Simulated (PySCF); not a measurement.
The numbers are results of B3LYP-D3(BJ)/def2-TZVP // PBE-D3(BJ)/def2-SVP in PySCF, not measurements. Isolated molecules, 0 K electronic values unless said otherwise. One relaxed conformer stands for a flexible species; it need not be the lowest. B3LYP has the VWN-RPA correlation part, as in Gaussian. 

Reference species: [Zn(N(CH3)2)2] (neutral, multiplicity 1).

```json
{
 "charge on the central atom (Mulliken)": "0.17 e",
 "HOMO": "-5.54 eV",
 "coordination_number": "2",
 "LUMO": "-0.54 eV"
}
```

Changed species: [Zn(H)2] (2 of 2 N(CH3)2 replaced by H; the reference has 0 of 2 N(CH3)2 replaced by H).

Give the shifts of the charge on the central atom (Mulliken), HOMO, coordination number and LUMO.

the charge on the central atom (Mulliken) falls by 0.03 e, to 0.14 e; the HOMO drops by 2.30 eV, to -7.84 eV; the coordination number is nearly the same; the LUMO falls by 0.42 eV, to -0.96 eV.
